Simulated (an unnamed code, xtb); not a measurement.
One start, two levels: CH8OSi2 (intended: SMILES C[SiH2][SiH2]O), bond Si3-H11 stretched by 0.5 A.

```xyz
12

C     -0.7752    -0.8723     1.5053
Si     0.6466    -0.8037     0.2986
Si     0.1949     0.7007    -1.2876
O     -0.0306     2.2397    -0.5632
H     -0.5535    -1.6191     2.2951
H     -1.7013    -1.1642     0.9689
H     -0.9149     0.1260     1.9685
H      1.8735    -0.4135     1.0085
H      0.8314    -2.1257    -0.3176
H     -1.0319     0.3058    -1.9959
H      1.6972     0.7830    -2.5601
H     -0.2361     2.8435    -1.3206
```
Charge 0, spin multiplicity 1.

With GFN2-xTB in xtb the first stationary point (minimum) lies 28.2 kcal/mol below the start; the intended bonds are there; point group C1.

### Question
What does B3LYP (VWN5)/def2-TZVP, restricted (unnamed code) give from the same start?

### Answer
The same connectivity: the first stationary point (minimum) lies 29.3 kcal/mol below the start; the intended bonds are there; point group C1.
Distances (Å): C1–Si2 1.885, C1–H5 1.092, C1–H6 1.092, C1–H7 1.092, Si2–Si3 2.351, Si2–H8 1.487, Si2–H9 1.489, Si3–O4 1.664, Si3–H10 1.491, Si3–H11 1.490, O4–H12 0.961; angles (°): Si2–C1–H5 110.7, Si2–C1–H6 111.1, Si2–C1–H7 110.7, H5–C1–H6 108.1, H5–C1–H7 108.2, H6–C1–H7 108.0, C1–Si2–Si3 112.6, C1–Si2–H8 110.1, C1–Si2–H9 110.1, Si3–Si2–H8 109.1, Si3–Si2–H9 107.4, H8–Si2–H9 107.3, Si2–Si3–O4 106.9, Si2–Si3–H10 111.1 (the first ones only).  Bonds are judged by distance (1.2 times the sum of covalent radii, 1.32 for bridging hydrogen, 1.5 where pieces are held stiffly; atoms across a flat four-ring of two O, N, S or halogen bridges, and doubly bridged s-block atoms, are not joined).
